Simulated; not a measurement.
A nudged elastic band was laid between two geometries of BrH3Si + H4Si (10 atoms, charge 0, multiplicity 1).

Method: RKS B3LYP-D4/def2-SVP.

```json
{
 "movable images": "7",
 "climbing image": "yes",
 "spring": "5.0 eV/Å²",
 "optimiser": "quadratic models (default)",
 "start path": "through a guess of the saddle point",
 "force threshold": "0.05 eV/Å",
 "iteration limit": "60",
 "end points": "relaxed"
}
```

Initial state:

```xyz
10
Properties=species:S:1:pos:R:3
Si -1.977 0.100 -0.538
Br -1.570 -2.101 -0.413
H -1.533 0.595 -1.868
H -1.222 0.785 0.544
H -3.437 0.323 -0.363
H 1.210 -0.896 1.405
Si 1.948 0.056 0.530
H 3.382 -0.343 0.441
H 1.346 0.048 -0.834
H 1.854 1.433 1.097
```

Final state:

```xyz
10
Properties=species:S:1:pos:R:3
Si -1.193 0.819 -0.263
Br -0.348 -2.955 -0.355
H -1.571 0.087 -1.505
H -1.541 2.262 -0.441
H -1.983 0.283 0.884
H 0.608 -2.880 0.705
Si 1.119 0.624 0.167
H 1.389 -0.438 1.182
H 1.868 0.286 -1.079
H 1.652 1.912 0.705
```

Task: What changes between the two ends?

Result: Bonds broken: Si1–Br2, H6–Si7. Bonds formed: Si1–Si7, Br2–H6. BrH3Si + H4Si becomes BrH + H6Si2.

Task: What energy profile does the band end with?

Result: It converged. The highest image is number 5 of 0 to 8, 238.1 kJ/mol above the first end and 158.3 kJ/mol above the last; the last end lies 79.8 kJ/mol above the first. A structure lower than the first end lies on the path between it and the top, so the climb from that side starts below the end, which may itself be a saddle point or a shallow side well. Neighbouring images differ by up to 2.3 eV, so the band resolves the path poorly. A vibrational analysis at the climbing image gives one clearly imaginary mode, 739i cm⁻¹: a first-order saddle point. The orbitals stay closed-shell, which can raise the energy where a bond breaks towards radicals; this wasn't checked here.

```tsv
image	path coordinate (Å)	energy (kJ/mol)	Si1–Br2 (Å)	H6–Si7 (Å)	Si1–Si7 (Å)
0	0.00	0.0	2.24	1.49	4.07
1	2.19	-1.8	2.24	1.49	4.23
2	4.37	1.1	2.24	1.49	4.13
3	6.55	0.8	2.24	1.49	4.07
4	8.73	19.3	2.25	1.48	3.72
5	10.91	238.1	2.87	1.72	2.64
6	12.69	84.0	3.75	2.76	2.36
7	14.47	81.2	3.93	3.50	2.36
8	16.26	79.8	3.87	3.58	2.36
```

Task: What is the geometry of the highest image?

Result: 
```xyz
10
Properties=species:S:1:pos:R:3
Si -1.250 0.246 -0.012
Br -0.765 -2.330 -1.174
H -1.872 0.573 -1.310
H -0.893 1.560 0.634
H -1.962 -0.538 1.015
H 0.079 -0.688 -0.456
Si 1.384 0.209 0.225
H 1.324 0.148 1.707
H 2.342 -0.768 -0.347
H 1.613 1.586 -0.282
```

The run took 7 min on 2 threads of AMD EPYC 7B13 (Zen 3) (shared host), peak memory 0.25 GiB.
